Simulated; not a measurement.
A set of 12 reactions (ligand exchange), with CCSD(T)/CBS values in kJ/mol:

| reaction | ΔE |
| --- | --- |
| `[SH][Al]([Cl])[Cl]` + HCl → `[Cl][Al]([Cl])[Cl]` + H₂S | -41.9 |
| `C[Se]BF` + `C[NH][GeH3]` → `C[N]([GeH3])BF` + `C[SeH]` | -69.7 |
| `F[SiH](F)O[SiH2]S` + `BO` → `BO[SiH2]S` + `O[SiH](F)F` | 22.2 |
| `[CH3][GaH][Se]C` + HCl → `[CH3][GaH][Cl]` + `C[SeH]` | -17.9 |
| `[NH2][AlH][SiH2][SiH2]Cl` + NH₃ → `N[SiH2][SiH2]Cl` + `[NH2][AlH2]` | -14.7 |
| `[NH2][SnH2][Br]` + NH₃ → `[NH2][SnH2][NH2]` + HBr | 113.1 |
| `[GeH3][SiH2][GeH2][SiH2][GeH2][GeH3]` + `C1=CN1` → `[GeH3][N]1C=C1` + `[SiH3][GeH2][SiH2][GeH2][GeH3]` | 41.8 |
| `[NH2][Ga]([F])[SH]` + H–F → `[NH2][Ga]([F])[F]` + H₂S | 15.6 |
| `[CH3][AlH][GeH3]` + `C[SiH2]N` → `[CH3][AlH][NH][SiH2]C` + GeH₄ | -83.3 |
| `[NH2][Sc]([Cl])[Cl]` + H–F → `[F][Sc]([Cl])[Cl]` + NH₃ | -105.0 |
| `[OH][InH][Br]` + H₂S → `[OH][InH][SH]` + HBr | 43.5 |
| `[SH][GeH]` + NH₃ → `[NH2][GeH]` + H₂S | 29.4 |

Computed with an electronic-structure code on PBE0-D4/def2-TZVP structures; ΔE is electronic, products minus reactants. CBS: MP2 limit from def2 TZ/QZ plus the TZ coupled-cluster correction, frozen cores. This one scheme is used for every species. DFT in def2-TZVPP. B3LYP here is the variant with VWN-RPA as its local correlation; programs differ in this. Elements past krypton have def2 core potentials. For Br, Ga, Ge, In, Sc, Se, Sn outer-core shells are correlated without core-valence functions, which leaves a few kJ/mol of doubt a bond. Scalar relativity is left out up to krypton. Each species was taken in one conformer, which may not be the lowest.

Task: Give the mean, mean absolute and largest difference (level minus CCSD(T)/CBS, kJ/mol) for: r2SCAN-D4, PBE0-D4, ωB97X-V, ωB97M-V, B2PLYP, r2SCAN, B3LYP, HF/def2-TZVPP, SCS-MP2/def2-TZVPP, CCSD/def2-TZVPP, CCSD(T)/def2-TZVPP, HF/def2-QZVPP, MP2/def2-QZVPP, CCSD/CBS(def2). (An estimate is asked.)

Result: Computed: 
| level | mean | mean absolute | largest |
| --- | --- | --- | --- |
| r2SCAN-D4 | -1.0 | 3.4 | -13.0 |
| PBE0-D4 | 3.4 | 5.2 | 11.9 |
| ωB97X-V | -4.0 | 4.2 | -13.6 |
| ωB97M-V | -3.6 | 3.7 | -9.7 |
| B2PLYP | -4.7 | 4.7 | -12.6 |
| r2SCAN | -1.5 | 3.6 | -13.9 |
| B3LYP | -4.4 | 5.6 | -14.2 |
| HF/def2-TZVPP | -8.3 | 13.4 | -26.3 |
| SCS-MP2/def2-TZVPP | -5.9 | 5.9 | -12.4 |
| CCSD/def2-TZVPP | -3.6 | 3.8 | -10.7 |
| CCSD(T)/def2-TZVPP | -2.8 | 3.1 | -8.9 |
| HF/def2-QZVPP | -9.2 | 14.6 | -28.0 |
| MP2/def2-QZVPP | -2.0 | 2.3 | -7.6 |
| CCSD/CBS(def2) | -0.8 | 1.8 | -4.3 |

The largest T1 diagnostic in the set is 0.016, for `[OH][InH][SH]` (customary mark 0.02).

CCSD(T)/CBS is a level of theory with its own doubt, and the functionals carry their triple-zeta basis error, so these figures describe this set and don't rank the functionals.

Wall times of runs on species here (2 to 20 atoms): PBE0-D4/def2-TZVPP single point (38 runs), 0.15 to 6 s each on 2 to 6 threads, plus one NVIDIA H100 GPU for 2 of the runs; wB97X-V/def2-TZVPP single point (38 runs), 0.4 to 14 s each on 2 to 6 threads, plus one NVIDIA H100 GPU for 2 of the runs; PBE0-D4/def2-TZVP relaxation (38 runs), 0.6 to 65 s each on 2 to 6 threads, plus one NVIDIA H100 GPU for 2 of the runs; PBE0-D4/def2-TZVP vibrational analysis (32 runs), 1.2 s to 3.6 min each on 2 to 4 threads. They ran on various AMD EPYC, Arm Neoverse and Intel Xeon processors (where recorded). Some hosts and some GPUs were shared, so the times are rough. The program was a development build.
